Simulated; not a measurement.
The numbers below are computed, except where a source is named.
Kinetic energies: the exact non-interacting value of the Kohn-Sham orbitals and orbital-free approximations, as 100 (|E| - |E exact|)/|E exact|, negative where the magnitude is too small. Species: No2+ [Rn] 5f14; N [He] 2s2 2p3; B3+ [He]. Level of theory: non-relativistic Kohn-Sham, exchange-only PBE, spin-polarised, spherical densities, point nucleus (a radial shooting solver on a logarithmic mesh with Libxc functionals). Every spin shell is full or empty, so the densities are truly spherical. Functionals are evaluated on that one density, not self-consistently.

| functional | No2+ | N | B3+ |
|---|---|---|---|
| exact (hartree) | 32787.4 | 54.3578 | 21.9356 |
| Thomas-Fermi | -4.26 | -9.20 | -9.18 |
| von Weizsacker | -67.39 | -19.02 | 0.00 |
| TF + vW | +28.35 | +71.78 | +90.82 |
| LC94 | +0.04 | +0.09 | +1.49 |
| APBEK | +0.06 | +0.18 | +1.37 |
| Perdew 92 | -0.63 | -0.18 | +1.95 |
| LKT | +14.53 | +44.88 | +61.46 |
| PG1 | +11.30 | +37.94 | +54.01 |
| DePristo-Kress | -0.19 | -0.76 | +1.96 |

Cost: 3 timed runs behind this took 0.1 to 0.47 s of wall time each, on one thread of Intel Xeon Platinum 8259CL. The hosts were shared with other jobs.
